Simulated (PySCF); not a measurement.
3-nitrotoluene, C7H7NO2.
SMILES: `Cc1cccc([N+](=O)[O-])c1`

A linear-response calculation (PySCF, def2-SVPD basis, gas phase, vertical, core orbitals frozen in the response) gave these numbers; the functional is withheld.

Orbital energies (eV): HOMO-3 -10.64, HOMO-2 -10.25, HOMO-1 -9.38, HOMO -8.99, LUMO -1.49, LUMO+1 0.23, LUMO+2 0.93.

```json
{"state": "S1", "E (eV)": "4.08", "f": "0.0001", "main configurations (H = HOMO, L = LUMO)": "H-2→L (90%), H-2→L+2 (9%)"}
{"state": "S2", "E (eV)": "4.56", "f": "0.0006", "main configurations (H = HOMO, L = LUMO)": "H-3→L (45%), H-4→L (44%)"}
{"state": "S3", "E (eV)": "4.65", "f": "0.030", "main configurations (H = HOMO, L = LUMO)": "H→L (85%)"}
{"state": "S4", "E (eV)": "5.10", "f": "0.195", "main configurations (H = HOMO, L = LUMO)": "H-1→L (86%)"}
{"state": "S5", "E (eV)": "6.19", "f": "0.035", "main configurations (H = HOMO, L = LUMO)": "H-1→L+1 (32%), H→L+1 (22%), H→L+2 (14%)"}
{"state": "S6", "E (eV)": "6.51", "f": "0.253", "main configurations (H = HOMO, L = LUMO)": "H→L+1 (31%), H-4→L (28%), H-3→L (27%)"}
```

Triplets, Tamm–Dancoff:

```json
{"state": "T1", "E (eV)": "3.41", "λ (nm)": "363.1", "main configurations (H = HOMO, L = LUMO)": "H-4→L (39%), H-3→L (38%), H→L (10%)"}
{"state": "T2", "E (eV)": "3.58", "λ (nm)": "346.5", "main configurations (H = HOMO, L = LUMO)": "H-2→L (82%), H-2→L+2 (10%)"}
{"state": "T3", "E (eV)": "3.65", "λ (nm)": "339.9", "main configurations (H = HOMO, L = LUMO)": "H-1→L (42%), H→L (28%), H→L+1 (8%)"}
{"state": "T4", "E (eV)": "4.01", "λ (nm)": "309.1", "main configurations (H = HOMO, L = LUMO)": "H→L (49%), H-1→L (30%)"}
```

Vertical ionisation energy by ΔSCF with the same functional: 9.63 eV. Mean static polarisability: 98.2 au.

Task: Which of these was used?
A. CAM-B3LYP
B. PBE0
C. PBE
D. HF

Result: A. CAM-B3LYP is range-separated, 19% exact exchange at short range and 65% at long range (ω = 0.33 bohr⁻¹). In this run −ε(HOMO) = 8.99 eV differs from the ΔSCF value by -0.64 eV, and S1 differs from the orbital gap of 7.50 eV by -3.42 eV. The ratio −ε(HOMO)/IP is 0.93. Small neutral molecules mostly give 0.85 to 0.93 with CAM-B3LYP, 0.5 to 0.7 with PBE, 0.7 to 0.83 with PBE0; Hartree–Fock can't fall below 1, since the ion's relaxation only lowers the ΔSCF value. The other options: PBE, a GGA without exact exchange; HF, time-dependent Hartree–Fock, 100% exact exchange; PBE0, a global hybrid with 25% exact exchange.

The calculation used TDDFT CAM-B3LYP/def2-SVPD, vertical, gas phase, core orbitals frozen in the response in PySCF 2.14.0, density-fitted response routines. Isolated species at its PBE0-D3(BJ)/def2-SVP geometry, gas phase.

On one thread, AMD EPYC 9R45 (x86_64), shared host, this took 3.4 min wall and 1.7 GiB of memory at its peak.

The values belong to the conformer `[CH3:1][c:2]1[cH:3][cH:4][cH:5][c:6]([N+:7](=[O:8])[O-:9])[cH:10]1`: C5–C6–N7–O8 -179°.
